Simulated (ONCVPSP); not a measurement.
## Before and after: ONCV potential for neptunium

ONCVPSP 4.0.1 input, shortened (lines: element, Z, core and valence counts, functional; n l f; lmax; l rc ep ncon nbas qcut; lloc lpopt rc5 dvloc0; l nproj debl; icmod fcfact rcfact), LDA (Perdew-Wang 92), scalar-relativistic:

```
  Np 93.00   13    5  -001012      upf
    1    0    2.00
    2    0    2.00
    2    1    6.00
    3    0    2.00
    3    1    6.00
    3    2   10.00
    4    0    2.00
    4    1    6.00
    4    2   10.00
    4    3   14.00
    5    0    2.00
    5    1    6.00
    5    2   10.00
    5    3    4.00
    6    0    2.00
    6    1    6.00
    6    2    1.00
    7    0    2.00
    3
    0    2.05    0.00    4    7    4.90
    1    2.90    0.00    5    8    6.00
    2    3.55    0.00    3    8    4.70
    3    1.45    0.00    4    9   12.90
    4    5    1.20    0.00
    0    2    3.10
    1    2    3.80
    2    2    3.90
    3    2    3.30
    3    4.50    1.05
```

Change: s: ncon 3, nbas 6.

Cutoffs: the cutoffs (Ha) at which the residual kinetic energy of the hardest occupied pseudo-wave falls to 1 and 0.1 mHa per electron; they do not see the model core or the augmentation charge, which bear on the density cutoff. Errors are all-electron minus pseudo energies relative to the spin-unpolarised reference configuration.

How do hardness, ghosts and transferability respond?

The potential gets neither clearly harder nor softer (56 Ha and 64 Ha → 56 Ha and 64 Ha); both files keep a bound ghost (s); the errors of the 3 common tests hardly move.

| quantity | base | changed |
| --- | --- | --- |
| cutoff, loose | 56 Ha | 56 Ha |
| cutoff, tight | 64 Ha | 64 Ha |
| loose cutoff by channel | s 11 Ha, p 10 Ha, d 5.1 Ha, f 56 Ha | s 9.8 Ha, p 10 Ha, d 5.1 Ha, f 56 Ha |
| bound ghosts | s | s |
| GHOST(+) flags under 300 eV | p at 23.0 eV, d at 110.8 eV | p at 23.0 eV, d at 110.8 eV |
| tests with a reliable result | 3 of 4 | 3 of 4 |
| error for 5f4 6s2 6p6 6d1 7s1, meV [ΔE 7.04 eV] | -3.9 | -4.0 |
| error for 5f4 6s2 6p6 6d1 7s0, meV [ΔE 19.59 eV] | -10 | -11 |
| error for 5f5 6s2 6p6 6d0 7s1, meV [ΔE 5.54 eV] | -67 | -62 |
| s: phases at 2.08 bohr within 0.05 rad from the reference energy up to (Ha; the scan ends near 5) | to the end of the scan | to the end of the scan |
| p: phases at 2.95 bohr within 0.05 rad from the reference energy up to (Ha; the scan ends near 5) | 0.3 | 0.3 |
| d: phases at 3.61 bohr within 0.05 rad from the reference energy up to (Ha; the scan ends near 5) | n/a | n/a |
| f: phases at 1.47 bohr within 0.05 rad from the reference energy up to (Ha; the scan ends near 5) | to the end of the scan | to the end of the scan |
| rms error of d²Exc/dni dnj with the model core, mHa | 3.32 | 3.29 |

 A true bound ghost makes a file unfit for plane-wave use even where its test errors are small: the radial tests pick states by their node count and pass the ghost by.

The phases are scanned on a grid, which can step over a narrow ghost, so a range of agreement may be shorter than given.

The ONCVPSP run behind this took 6.8 s of wall time on one thread (processor not recorded).
